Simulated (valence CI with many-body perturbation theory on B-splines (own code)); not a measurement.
# E1 transitions of Pa9+

Computed by valence CI with perturbative core correlation (CI+MBPT): four valence electrons over a frozen Dirac-Fock core [Xe] 4f14 5d10, radial functions for each j: 8 s, 8 p, 9 d, 9 f, 6 g, 3 h, 2 i, with the one-electron correlation potential Σ1 (screened to all orders), the two-electron term Σ2, the three-electron term Σ3, Breit, model QED; selected single and double excitations, second order for the rest, scaled by the run's own slope (own B-spline code, finite nucleus).

No measured levels were compared; by estimate levels hold to about 250 cm⁻¹ or 0.2 % of their energy and the worst to 1 %, as in measured heavy ions of charge 2 to 7; those with d or f electrons hold less well. Core correlation moves these levels by up to 18000 cm⁻¹, and in measured spectra 5 to 20 % of such shifts remained as error; rates that hang on mixing are uncertain with them.

Lines 51 to 100 of 206 in falling wavelength, among levels below 427840 cm⁻¹, chosen from the strongest by gf and those to the six lowest levels. Wavelengths and rates use the calculated energies, so an error of 500 cm⁻¹ moves a line at 63.94 nm by 0.32 % and its rate by three times that or more. Electric multipoles are in the length gauge, E1 and E2 with the static RPA response of the core. Weak lines are less certain than strong ones. Lines between different terms over intervals too small for the method are left out, as are lines whose strength nearly cancels. Where a level lies close to another of its J and parity, the split of strength between their lines is uncertain. The highest levels of a list are the least certain.

Levels are named by their leading jj configuration (3d3/2^4 stands for four electrons in 3d with j = 3/2), which in mixed levels can hold well under half, so a name can repeat and another be missing. Letters in brackets count levels of one name in rising energy.

```tsv
λ vac (nm)	Upper	Lower	A (s⁻¹)	S (a.u.)
63.94	(6s 6p1/2 6p3/2^2) J=3	(5f7/2 6s^2 6p1/2) J=4	2.50e+08	2.26e-01
63.91	(6s^2 6p3/2 6d3/2) J=3	(5f7/2 6s^2 6p3/2) J=4	1.24e+08	1.12e-01
63.85	(6s 6p1/2 6p3/2^2) J=1 [a]	(6s^2 6p3/2^2) J=0	3.05e+08	1.17e-01
63.73	(6s 6p1/2^2 6p3/2) J=2	(6s^2 6p1/2 6p3/2) J=1	6.27e+08	4.01e-01
63.71	(5f5/2 6s 6p1/2^2) J=3	(5f5/2 6s^2 6p1/2) J=3	5.67e+08	5.06e-01
63.60	(5f7/2 6s 6p1/2 6p3/2) J=2 [b]	(5f5/2 6s^2 6p3/2) J=1	9.71e+07	6.16e-02
63.09	(6s 6p1/2 6p3/2^2) J=2 [a]	(5f5/2 6s^2 6p1/2) J=3	3.62e+08	2.24e-01
62.97	(5f5/2 6s 6p1/2 6p3/2) J=4 [c]	(5f7/2 6s^2 6p3/2) J=3	9.98e+07	1.11e-01
62.91	(6s 6p1/2 6p3/2^2) J=3	(5f7/2 6s^2 6p1/2) J=3	1.82e+08	1.56e-01
62.89	(5f7/2 6s 6p1/2 6p3/2) J=4 [b]	(5f5/2 6s^2 6p3/2) J=4	1.12e+08	1.23e-01
62.80	(6s^2 6p3/2 6d5/2) J=2	(5f7/2 6s^2 6p3/2) J=3	6.09e+08	3.72e-01
62.75	(5f5/2 6s 6p1/2 6p3/2) J=4 [c]	(5f7/2 6s^2 6p3/2) J=5	1.04e+08	1.15e-01
62.20	(5f7/2 6s 6p1/2 6p3/2) J=1	(5f5/2 6s^2 6p3/2) J=1	4.42e+08	1.57e-01
61.86	(5f7/2 6s 6p1/2 6p3/2) J=2 [b]	(5f5/2 6s^2 6p3/2) J=2	1.81e+08	1.06e-01
61.83	(6s^2 6p1/2 6d3/2) J=2	(5f5/2 6s^2 6p1/2) J=3	3.07e+09	1.79e+00
61.75	(5f5/2 6s 6p1/2 6p3/2) J=3 [c]	(5f5/2 6s^2 6p3/2) J=3	3.51e+08	2.85e-01
61.71	(6s 6p1/2 6p3/2^2) J=3	(5f5/2 6s^2 6p1/2) J=2	3.60e+07	2.92e-02
61.37	(6s^2 6p3/2 6d5/2) J=2	(5f5/2 6s^2 6p3/2) J=2	3.70e+08	2.11e-01
60.87	(5f7/2 6s 6p1/2 6p3/2) J=4 [b]	(5f5/2 6s^2 6p3/2) J=3	2.15e+08	2.16e-01
60.70	(5f5/2 6s 6p1/2 6p3/2) J=4 [c]	(5f5/2 6s^2 6p3/2) J=4	2.24e+08	2.22e-01
60.67	(6s^2 6p1/2 6d5/2) J=3	(6s^2 6p3/2^2) J=2	3.35e+08	2.59e-01
60.63	(6s 6p1/2 6p3/2^2) J=1 [b]	(6s^2 6p3/2^2) J=0	4.91e+08	1.62e-01
60.61	(5f7/2 6s 6p1/2^2) J=3	(5f7/2 6s^2 6p1/2) J=4	2.33e+09	1.80e+00
60.54	(5f7/2 6s 6p1/2 6p3/2) J=1	(5f5/2 6s^2 6p3/2) J=2	3.14e+08	1.03e-01
60.18	(6s^2 6p3/2 6d3/2) J=3	(5f5/2 6s^2 6p3/2) J=2	3.59e+08	2.70e-01
60.12	(5f7/2 6s 6p1/2^2) J=4	(5f5/2 6s^2 6p1/2) J=3	8.72e+04	8.42e-05
59.68	(5f7/2 6s 6p1/2^2) J=3	(5f7/2 6s^2 6p1/2) J=3	3.20e+08	2.35e-01
59.38	(6s^2 6p3/2 6d3/2) J=3	(5f5/2 6s^2 6p3/2) J=4	1.76e+08	1.27e-01
59.09	(6s^2 6p1/2 6d3/2) J=1	(5f5/2 6s^2 6p1/2) J=2	1.58e+09	4.81e-01
58.81	(5f5/2 6s 6p1/2 6p3/2) J=4 [c]	(5f5/2 6s^2 6p3/2) J=3	1.73e+08	1.56e-01
58.79	(6s 6p1/2 6p3/2^2) J=3	(5f5/2 6s^2 6p1/2) J=3	8.20e+07	5.76e-02
58.60	(5f7/2 6s 6p1/2^2) J=3	(5f5/2 6s^2 6p1/2) J=2	2.86e+08	1.99e-01
57.78	(6s 6p1/2 6p3/2^2) J=1 [a]	(6s^2 6p3/2^2) J=2	4.99e+08	1.43e-01
57.58	(6s^2 6p3/2 6d3/2) J=3	(5f5/2 6s^2 6p3/2) J=3	4.15e+08	2.74e-01
57.56	(6s 6p1/2^2 6p3/2) J=1	(6s^2 6p1/2 6p3/2) J=2	1.81e+09	5.10e-01
56.30	(6s^2 6p1/2 6d5/2) J=2	(5f7/2 6s^2 6p1/2) J=3	1.70e+09	7.48e-01
56.13	(6s 6p1/2 6p3/2^2) J=2 [b]	(6s^2 6p3/2^2) J=2	9.86e+08	4.31e-01
56.12	(6s^2 6p1/2 6d5/2) J=3	(5f7/2 6s^2 6p1/2) J=4	1.01e+09	6.17e-01
55.96	(5f7/2 6s 6p1/2^2) J=3	(5f5/2 6s^2 6p1/2) J=3	8.11e+07	4.91e-02
55.37	(6s 6p1/2^2 6p3/2) J=1	(6s^2 6p1/2 6p3/2) J=1	5.14e+08	1.29e-01
55.33	(6s^2 6p1/2 6d5/2) J=2	(5f5/2 6s^2 6p1/2) J=2	7.99e+07	3.34e-02
55.33	(6s^2 6p1/2 6d5/2) J=3	(5f7/2 6s^2 6p1/2) J=3	6.44e+07	3.77e-02
55.13	(6s 6p1/2 6p3/2^2) J=1 [b]	(6s^2 6p3/2^2) J=2	5.96e+08	1.48e-01
54.40	(6s^2 6p1/2 6d5/2) J=3	(5f5/2 6s^2 6p1/2) J=2	2.29e+07	1.27e-02
52.97	(6s^2 6p1/2 6d5/2) J=2	(5f5/2 6s^2 6p1/2) J=3	9.79e+07	3.59e-02
52.12	(6s^2 6p1/2 6d5/2) J=3	(5f5/2 6s^2 6p1/2) J=3	3.35e+08	1.64e-01
52.07	(6s 6p1/2 6p3/2^2) J=1 [a]	(5f5/2 6s^2 6p1/2) J=2	3.03e+08	6.34e-02
51.53	(6s 6p1/2 6p3/2^2) J=2 [b]	(5f7/2 6s^2 6p1/2) J=3	1.21e+08	4.07e-02
50.73	(6s 6p1/2 6p3/2^2) J=2 [b]	(5f5/2 6s^2 6p1/2) J=2	2.63e+08	8.48e-02
49.90	(6s 6p1/2 6p3/2^2) J=1 [b]	(5f5/2 6s^2 6p1/2) J=2	2.27e+08	4.18e-02
```

Run time: the run behind this took 7.7 min (wall time) on one thread of Intel Xeon at 2.3 GHz. The host was shared with other jobs, which can slow a run.
